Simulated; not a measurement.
`C=[C]([SiH3])[InH][Cl]` + H–F → `[F][InH][Cl]` + `C=C[SiH3]` at 700 K and 1 bar (ligand exchange at the In–C bond).

Gas-phase electronic energies from the program, PBE0-D4/def2-TZVP geometries. CCSD(T)/CBS adds triple-zeta CCSD(T) − MP2 to the extrapolated MP2 energy (def2 sets, frozen cores). This one scheme is used for every species. def2 core potentials past Kr. For In outer-core shells are correlated without core-valence functions, which leaves a few kJ/mol of doubt a bond. Each species was taken in one conformer, which may not be the lowest.

```csv
species,CCSD(T)/CBS energy (Eh),H − E (kJ/mol),S (J/(mol·K))
`C=[C]([SiH3])[InH][Cl]`,-1018.39870,258.9,534.3
H–F,-100.39570,45.2,198.5
`[F][InH][Cl]`,-750.05448,66.1,368.2
`C=C[SiH3]`,-368.76077,234.3,375.6
```

H − E and S are ideal-gas, rigid-rotor, harmonic terms from PBE0-D4/def2-TZVP, for one conformer and one mirror image of each species. 1 Eh = 2625.50 kJ/mol, R = 8.31446 J/(mol·K).

**Question.** By hand: ΔE, ΔH, ΔS and ΔG.

**Answer.** ΔE = (-750.05448) + (-368.76077) − (-1018.39870) − (-100.39570) = -0.02085 Eh = -54.7 kJ/mol. Δ(H − E) = 66.1 + 234.3 − 258.9 − 45.2 = -3.7, so ΔH = -58.4 kJ/mol. ΔS = 368.2 + 375.6 − 534.3 − 198.5 = 11.0 J/(mol·K). ΔG = -58.4 − 700 × (11.0)/1000 = -66.1 kJ/mol.

**Question.** By hand: the equilibrium constant, and the temperature at which ΔG would vanish if ΔH and ΔS stayed fixed.

**Answer.** log₁₀ K = −ΔG/(RT ln 10) = 4.9. ΔH and −TΔS have one sign here, so there is no such temperature.

The number of gas molecules stays the same, so ΔS is small and ΔH decides. A doubt of 5 kJ/mol in ΔE shifts log₁₀ K by 0.4 here. Other conformers and mirror images would add mixing entropy, several J/(mol·K) or more a flexible species. Modes under 60 cm⁻¹, often nearly free rotors, make the harmonic entropy too high. These are equilibria of isolated gas molecules and say nothing of rates. Largest T1 diagnostic: 0.015 (customary marks: 0.02 for closed shells, 0.045 for open ones).

ΔS is within the doubt of such terms, so its sign, and with it that verdict, could turn.

Wall times of runs on species here (2 to 11 atoms): PBE0-D4/def2-TZVP relaxation (4 runs), 0.76 to 26 s each; PBE0-D4/def2-TZVP vibrational analysis (4 runs), 1.2 to 90 s each. They ran on 2 to 4 threads of AMD EPYC 9R45 (where recorded). Some hosts were shared with other jobs. The program was a development build.
